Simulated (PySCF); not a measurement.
Yb(Cp)(OCH3)2 at several levels of theory

Computed with PySCF 2.14.0 (density fitting, no spin-orbit coupling) at the geometry relaxed with PBE0:

```xyz
21
Yb(Cp)(OCH3)2 (singlet in the valence; each metal's 4f electrons, 13 of them, lie in its core potential, out of spins and levels)
Yb    0.0000   -0.0237   -0.3659
C     0.0000    1.2021    1.9587
C    -1.1487    0.3692    1.9791
C    -0.7112   -0.9752    1.9838
C     0.7112   -0.9752    1.9838
C     1.1487    0.3692    1.9791
H     0.0000    2.2935    1.9832
H    -2.1860    0.7050    1.9844
H    -1.3547   -1.8557    2.0166
H     1.3547   -1.8557    2.0166
H     2.1860    0.7050    1.9844
O     1.6745   -0.0117   -1.4606
C     2.8461    0.0046   -2.1858
H     2.9137    0.8962   -2.8390
H     3.7391    0.0132   -1.5305
H     2.9351   -0.8815   -2.8440
O    -1.6745   -0.0117   -1.4606
C    -2.8461    0.0046   -2.1858
H    -2.9351   -0.8815   -2.8440
H    -3.7391    0.0132   -1.5305
H    -2.9137    0.8962   -2.8390
```

| level | basis | state | HOMO (eV) | gap (eV) | charge on Yb1 (e) | population of f-type functions on Yb1 (polarisation alone where 4f lies in the core) | dipole about the centre of mass (D) | largest force component (eV/Å) |
| --- | --- | --- | --- | --- | --- | --- | --- | --- |
| PBE0 | Yb lcecp-1-SVP with ECP59, C def2-SVP, H def2-SVP, O def2-SVP | singlet | -6.61 | 5.39 | 1.08 | 0.06 | 0.15 | 0.01 |
| PBE | the same | singlet | -5.37 | 3.37 | 0.85 | 0.06 | 0.28 | 0.28 |
| PBE0 | Yb lcecp-1-TZVP with ECP59, C def2-TZVP, H def2-TZVP, O def2-TZVP | singlet | -6.62 | 5.36 | 1.44 | 0.07 | 0.12 | 0.38 |

In the lcecp rows the 4f levels are missing from HOMO and gap, and the state counts the valence alone.

Charges are Mulliken's, which hang on the basis. The relaxation used the grid (50, 194), these runs (75, 302) or, all-electron (x2c bases, spin-free X2C Hamiltonian), (99, 590).

Question: What does wB97X with Yb lcecp-1-SVP with ECP59, C def2-SVP, H def2-SVP, O def2-SVP give here?

Answer: state singlet, HOMO (eV) -8.83, gap (eV) 9.39, charge on Yb1 (e) 1.06, population of f-type functions on Yb1 (polarisation alone where 4f lies in the core) 0.06, dipole about the centre of mass (D) 0.24, largest force component (eV/Å) 0.22. Time: 27 s on 4 threads of Arm Neoverse V1, with other jobs on the host, from an already converged density.

In the first row's basis the gap widens with exact exchange: 3.4 eV for PBE (none); 5.4 eV for PBE0 (a fixed share); 9.4 eV for wB97X (rising or full at long range).

No frequency check is given that shows the relaxed geometry to be a minimum. An lcecp potential fixes the number of 4f electrons, so in runs with it no electron can move into or out of that shell.
